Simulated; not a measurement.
The osmium ion Os+, configuration [Xe] 4f14 5d6 6p1 (not the ground configuration).

All-electron calculation, Dirac Kohn-Sham, LDA (Slater exchange, Perdew-Wang correlation), spin-unpolarised, spherical densities, point nucleus; open shells are shared between the two j in proportion to 2j + 1. Program: a radial shooting solver on a logarithmic mesh with Libxc functionals.

Energy parts (eV):
| part | energy |
|---|---|
| total | -469976.14 |
| kinetic | 533513.20 |
| electron-nucleus | -1177294.49 |
| Hartree | 182801.14 |
| exchange-correlation | -8995.98 |

Orbitals (lengths in bohr, moments of r in powers of bohr):
orbital	occ.	eigenvalue (eV)	<r^2>	small-component weight
1s1/2	2	-73718.96	0.0004338	8.26e-02
2s1/2	2	-12838.75	0.006590	1.88e-02
2p1/2	2	-12295.00	0.004687	1.89e-02
2p3/2	4	-10765.24	0.005883	1.69e-02
3s1/2	2	-2994.492	0.04296	6.22e-03
3p1/2	2	-2751.014	0.03930	6.17e-03
3p3/2	4	-2417.497	0.04583	5.60e-03
3d3/2	4	-2008.733	0.03535	5.50e-03
3d5/2	6	-1936.439	0.03714	5.34e-03
4s1/2	2	-638.8609	0.2109	2.08e-03
4p1/2	2	-536.7653	0.2164	1.99e-03
4p3/2	4	-458.1784	0.2510	1.77e-03
4d3/2	4	-290.4590	0.2700	1.57e-03
4d5/2	6	-275.9035	0.2827	1.51e-03
5s1/2	2	-101.2870	1.137	4.91e-04
5p1/2	2	-69.6894	1.366	4.11e-04
4f5/2	6	-63.3788	0.3766	1.12e-03
4f7/2	8	-60.5693	0.3882	1.10e-03
5p3/2	4	-57.3180	1.630	3.49e-04
5d3/2	2.4	-16.4764	3.412	1.77e-04
5d5/2	3.6	-15.3551	3.681	1.64e-04
6p1/2	0.333333	-8.9012	13.02	4.36e-05
6p3/2	0.666667	-7.8656	15.48	3.68e-05

The highest occupied level is 6p3/2 at -7.866 eV. Summed over all electrons, <r^2> = 58.38 bohr^2, which gives a Langevin (diamagnetic) susceptibility term of -46.2 x 10^-6 cm^3/mol. The density falls to 0.001 e/bohr^3 at r = 4.46 bohr.

Cost: the calculation behind this took 0.19 s (wall time) on one thread of Arm Neoverse V2. The host was shared with other jobs, which can slow a run.
